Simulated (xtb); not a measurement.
xtb input (GFN1-xTB):

```bash
xtb mol.xyz --gfn 1 --sp --chrg 0 --uhf 1
```
mol.xyz:
```
1

Lu     0.00000000     0.00000000     0.00000000
```

Output:

```
-----------------------------------------------------------
     |                   =====================                   |
     |                           x T B                           |
     |                   =====================                   |
     |                         S. Grimme                         |
     |          Mulliken Center for Theoretical Chemistry        |
     |                    University of Bonn                     |
      -----------------------------------------------------------

   xtb is free software: you can redistribute it and/or modify it under
   the terms of the GNU Lesser General Public License as published by
   the Free Software Foundation, either version 3 of the License, or
   (at your option) any later version.

   xtb is distributed in the hope that it will be useful,
   but WITHOUT ANY WARRANTY; without even the implied warranty of
   MERCHANTABILITY or FITNESS FOR A PARTICULAR PURPOSE.  See the
   GNU Lesser General Public License for more details.

   Cite this work as:
   * C. Bannwarth, E. Caldeweyher, S. Ehlert, A. Hansen, P. Pracht,
     J. Seibert, S. Spicher, S. Grimme, WIREs Comput. Mol. Sci., 2020, 11,
     e01493. DOI: 10.1002/wcms.1493

   for GFN2-xTB:
   * C. Bannwarth, S. Ehlert and S. Grimme., J. Chem. Theory Comput., 2019,
     15, 1652-1671. DOI: 10.1021/acs.jctc.8b01176
   for GFN1-xTB:
   * S. Grimme, C. Bannwarth, P. Shushkov, J. Chem. Theory Comput., 2017,
     13, 1989-2009. DOI: 10.1021/acs.jctc.7b00118
   for GFN0-xTB:
   * P. Pracht, E. Caldeweyher, S. Ehlert, S. Grimme, ChemRxiv, 2019, preprint.
     DOI: 10.26434/chemrxiv.8326202.v1
   for GFN-FF:
   * S. Spicher and S. Grimme, Angew. Chem. Int. Ed., 2020, 59, 15665-15673.
     DOI: 10.1002/anie.202004239

   for ALPB and GBSA implicit solvation:
   * S. Ehlert, M. Stahn, S. Spicher, S. Grimme, J. Chem. Theory Comput.,
     2021, 17, 4250-4261. DOI: 10.1021/acs.jctc.1c00471

   for ddCOSMO and CPCM-X implicit solvation:
   * M. Stahn, S. Ehlert, S. Grimme, J. Phys. Chem. A,
     2023, XX, XXXX-XXXX. DOI: 10.1021/acs.jpca.3c04382

   for DFT-D4:
   * E. Caldeweyher, C. Bannwarth and S. Grimme, J. Chem. Phys., 2017,
     147, 034112. DOI: 10.1063/1.4993215
   * E. Caldeweyher, S. Ehlert, A. Hansen, H. Neugebauer, S. Spicher,
     C. Bannwarth and S. Grimme, J. Chem. Phys., 2019, 150, 154122.
     DOI: 10.1063/1.5090222
   * E. Caldeweyher, J.-M. Mewes, S. Ehlert and S. Grimme, Phys. Chem. Chem. Phys.
     2020, 22, 8499-8512. DOI: 10.1039/D0CP00502A

   for sTDA-xTB:
   * S. Grimme and C. Bannwarth, J. Chem. Phys., 2016, 145, 054103.
     DOI: 10.1063/1.4959605

   in the mass-spec context:
   * V. Asgeirsson, C. Bauer and S. Grimme, Chem. Sci., 2017, 8, 4879.
     DOI: 10.1039/c7sc00601b
   * J. Koopman and S. Grimme, ACS Omega 2019, 4, 12, 15120-15133.
     DOI: 10.1021/acsomega.9b02011

   for metadynamics refer to:
   * S. Grimme, J. Chem. Theory Comput., 2019, 155, 2847-2862
     DOI: 10.1021/acs.jctc.9b00143

   for SPH calculations refer to:
   * S. Spicher and S. Grimme, J. Chem. Theory Comput., 2021, 17, 1701-1714
     DOI: 10.1021/acs.jctc.0c01306

   for ONIOM refer to:
   * C. Plett, A. Katbashev, S. Ehlert, S. Grimme, M. Bursch,
     Phys. Chem. Chem. Phys., 2023, 25, 17860-17868. DOI: 10.1039/D3CP02178E

   for DIPRO refer to:
   * J. Kohn, N. Gildemeister, S. Grimme, D. Fazzi, A. Hansen,
     J. Chem. Phys., 2023, just accepted.

   for PTB refer to:
   * S. Grimme, M. Mueller, A. Hansen, J. Chem. Phys., 2023, 158, 124111.
     DOI: 10.1063/5.0137838

   with help from (in alphabetical order)
   P. Atkinson, C. Bannwarth, F. Bohle, G. Brandenburg, E. Caldeweyher
   M. Checinski, S. Dohm, S. Ehlert, S. Ehrlich, I. Gerasimov, C. Hölzer
   A. Katbashev, J. Kohn, J. Koopman, C. Lavigne, S. Lehtola, F. März, M. Müller,
   F. Musil, H. Neugebauer, J. Pisarek, C. Plett, P. Pracht, F. Pultar,
   J. Seibert, P. Shushkov, S. Spicher, M. Stahn, M. Steiner, T. Strunk,
   J. Stückrath, T. Rose, and J. Unsleber

   ID    Z sym.   atoms
    1   71 Lu     1

           -------------------------------------------------
          |                Calculation Setup                |
           -------------------------------------------------

           -------------------------------------------------
          |                 G F N 1 - x T B                 |
           -------------------------------------------------

        Reference                      10.1021/acs.jctc.7b00118
      * Hamiltonian:
        H0-scaling (s, p, d)           1.850000    2.250000    2.000000
        zeta-weighting                 0.000000
      * Dispersion:
        s8                             2.400000
        a1                             0.630000
        a2                             5.000000
        s9                             0.000000
      * Repulsion:
        kExp                           1.500000
        rExp                           1.000000
      * Coulomb:
        alpha                          2.000000
        third order                    atomic
        anisotropic                    false
      * Halogen bond correction:
        rad-scale                      1.300000
        damping                        0.440000

          ...................................................
          :                      SETUP                      :
          :.................................................:
          :  # basis functions                  10          :
          :  # atomic orbitals                   9          :
          :  # shells                            3          :
          :  # electrons                         3          :
          :  # halogen bonds                     0          :
          :  max. iterations                   250          :
          :  Hamiltonian                  GFN1-xTB          :
          :  restarted?                      false          :
          :  GBSA solvation                  false          :
          :  PC potential                    false          :
          :  electronic temp.          300.0000000     K    :
          :  accuracy                    1.0000000          :
          :  -> integral cutoff          0.2500000E+02      :
          :  -> integral neglect         0.1000000E-07      :
          :  -> SCF convergence          0.1000000E-05 Eh   :
          :  -> wf. convergence          0.2000000E-04 e    :
          :  Broyden damping             0.4000000          :
          :  net charge                          0          :
          :  unpaired electrons                  1          :
          ...................................................

 iter      E             dE          RMSdq      gap      omega  full diag
   1     -0.6029109 -0.602911E+00  0.164E-09    0.00       0.0  T
   2     -0.6029109  0.000000E+00  0.131E-09    0.00       0.0  T
   3     -0.6029109  0.000000E+00  0.101E-09    0.00       0.0  T

   *** convergence criteria satisfied after 3 iterations ***

         #    Occupation            Energy/Eh            Energy/eV
      -------------------------------------------------------------
         1        2.0000           -0.2285920              -6.2203
         2        0.2000           -0.1433499              -3.9007 (HOMO)
         3        0.2000           -0.1433499              -3.9007 (LUMO)
         4        0.2000           -0.1433499              -3.9007
         5        0.2000           -0.1433499              -3.9007
         6        0.2000           -0.1433499              -3.9007
         7                         -0.0128891              -0.3507
       ...                                ...                  ...
         9                         -0.0128891              -0.3507
      -------------------------------------------------------------
                  HL-Gap            0.0000000 Eh            0.0000 eV
             Fermi-level           -0.1653190 Eh           -4.4986 eV

 SCC (total)                   0 d,  0 h,  0 min,  0.001 sec
 SCC setup                      ...        0 min,  0.000 sec (  7.526%)
 Dispersion                     ...        0 min,  0.000 sec (  2.984%)
 classical contributions        ...        0 min,  0.000 sec (  0.581%)
 integral evaluation            ...        0 min,  0.000 sec ( 34.144%)
 iterations                     ...        0 min,  0.000 sec ( 45.059%)
 molecular gradient             ...        0 min,  0.000 sec (  1.903%)
 printout                       ...        0 min,  0.000 sec (  7.087%)

         :::::::::::::::::::::::::::::::::::::::::::::::::::::
         ::                     SUMMARY                     ::
         :::::::::::::::::::::::::::::::::::::::::::::::::::::
         :: total energy              -0.602910947878 Eh    ::
         :: gradient norm              0.000000000000 Eh/a0 ::
         :: HOMO-LUMO gap              0.000000000000 eV    ::
         ::.................................................::
         :: SCC energy                -0.602910947878 Eh    ::
         :: -> electrostatic           0.000000000000 Eh    ::
         :: repulsion energy           0.000000000000 Eh    ::
         :: dispersion energy          0.000000000000 Eh    ::
         :: halogen bond corr.         0.000000000000 Eh    ::
         :: add. restraining           0.000000000000 Eh    ::
         :: total charge              -0.000000000083 e     ::
         :::::::::::::::::::::::::::::::::::::::::::::::::::::

           -------------------------------------------------
          |                Property Printout                |
           -------------------------------------------------

    * Orbital Energies and Occupations

         #    Occupation            Energy/Eh            Energy/eV
      -------------------------------------------------------------
         1        2.0000           -0.2285920              -6.2203
         2        0.2000           -0.1433499              -3.9007 (HOMO)
         3        0.2000           -0.1433499              -3.9007 (LUMO)
         4        0.2000           -0.1433499              -3.9007
         5        0.2000           -0.1433499              -3.9007
         6        0.2000           -0.1433499              -3.9007
         7                         -0.0128891              -0.3507
         8                         -0.0128891              -0.3507
         9                         -0.0128891              -0.3507
      -------------------------------------------------------------
                  HL-Gap            0.0000000 Eh            0.0000 eV
             Fermi-level           -0.1653190 Eh           -4.4986 eV

  Mulliken/CM5 charges         n(s)   n(p)   n(d)
     1Lu   -0.00000 -0.00000   2.000  0.000  1.000

Wiberg/Mayer (AO) data.
largest (>0.10) Wiberg bond orders for each atom

 ---------------------------------------------------------------------------
     #   Z sym  total        # sym  WBO       # sym  WBO       # sym  WBO
 ---------------------------------------------------------------------------
     1  71 Lu   0.000
 ---------------------------------------------------------------------------

 dipole moment from electron density (au)
     X       Y       Z
   0.0000   0.0000   0.0000  total (Debye):    0.000

           -------------------------------------------------
          | TOTAL ENERGY               -0.602910947878 Eh   |
          | GRADIENT NORM               0.000000000000 Eh/α |
          | HOMO-LUMO GAP               0.000000000000 eV   |
           -------------------------------------------------

------------------------------------------------------------------------
------------------------------------------------------------------------
 total:
Note: The following floating-point exceptions are signalling: IEEE_DENORMAL
normal termination of xtb
 SCF:
```
